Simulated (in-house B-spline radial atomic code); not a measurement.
Hg⁴⁺: [Xe] 4f14 5d8

Method: Dirac-Kohn-Sham B3LYP, spherical fractional occupations, Fermi nucleus of rms radius 5.4648 fm. Calculated with a B-spline radial code for spherical atoms.

Z_r = [3n² - l(l+1)]/(2<r>); Z_e = n√(-2ε); the last column is Slater's effective charge. Values are occupation-weighted means over j. An effective charge above Z reflects the relativistic contraction of the inner shells.

```json
{"shell": "1s", "electrons": "2", "ε (eV)": "-83180", "<r> (bohr)": "0.01659", "Z_r": "90.39", "Z_e": "78.19", "Slater": "79.70"}
{"shell": "2s", "electrons": "2", "ε (eV)": "-14806", "<r> (bohr)": "0.06925", "Z_r": "86.64", "Z_e": "65.98", "Slater": "75.85"}
{"shell": "2p", "electrons": "6", "ε (eV)": "-12907", "<r> (bohr)": "0.06271", "Z_r": "79.73", "Z_e": "61.60", "Slater": "75.85"}
{"shell": "3s", "electrons": "2", "ε (eV)": "-3566.3", "<r> (bohr)": "0.1801", "Z_r": "74.97", "Z_e": "48.57", "Slater": "68.75"}
{"shell": "3p", "electrons": "6", "ε (eV)": "-3007.1", "<r> (bohr)": "0.181", "Z_r": "69.06", "Z_e": "44.60", "Slater": "68.75"}
{"shell": "3d", "electrons": "10", "ε (eV)": "-2358.7", "<r> (bohr)": "0.165", "Z_r": "63.62", "Z_e": "39.50", "Slater": "58.85"}
{"shell": "4s", "electrons": "2", "ε (eV)": "-831.58", "<r> (bohr)": "0.3991", "Z_r": "60.13", "Z_e": "31.27", "Slater": "52.25"}
{"shell": "4p", "electrons": "6", "ε (eV)": "-645.29", "<r> (bohr)": "0.4238", "Z_r": "54.28", "Z_e": "27.55", "Slater": "52.25"}
{"shell": "4d", "electrons": "10", "ε (eV)": "-407.92", "<r> (bohr)": "0.4489", "Z_r": "46.78", "Z_e": "21.90", "Slater": "40.85"}
{"shell": "5s", "electrons": "2", "ε (eV)": "-172.9", "<r> (bohr)": "0.9001", "Z_r": "41.66", "Z_e": "17.82", "Slater": "22.35"}
{"shell": "4f", "electrons": "14", "ε (eV)": "-151.87", "<r> (bohr)": "0.4819", "Z_r": "37.36", "Z_e": "13.36", "Slater": "29.45"}
{"shell": "5p", "electrons": "6", "ε (eV)": "-121.08", "<r> (bohr)": "1.024", "Z_r": "35.65", "Z_e": "14.92", "Slater": "22.35"}
{"shell": "5d", "electrons": "8", "ε (eV)": "-58.319", "<r> (bohr)": "1.342", "Z_r": "25.70", "Z_e": "10.35", "Slater": "9.55"}
```

The least bound orbital is 5d5/2 at -57.43 eV, and it is also the most diffuse (<r> = 1.358 bohr).

Spin-orbit splittings of the orbital energies (j = l + 1/2 above j = l - 1/2 when positive): 2p 1949 eV, 3p 432.8 eV, 3d 92.57 eV, 4p 104.8 eV, 4d 19.6 eV, 4f 4.238 eV, 5p 18.91 eV, 5d 2.223 eV.

For the 1s electron the small component carries 9.25 % of the norm, the zero-frequency Breit interaction raises the level by 316 eV, self-energy by 203.2 eV, and vacuum polarisation lowers it by 42.06 eV.

Caution: exact exchange at fractional occupations of open shells leaves self-interaction of up to several eV.

Cost: the run behind this took 2.6 s of wall time on one thread (processor not recorded).
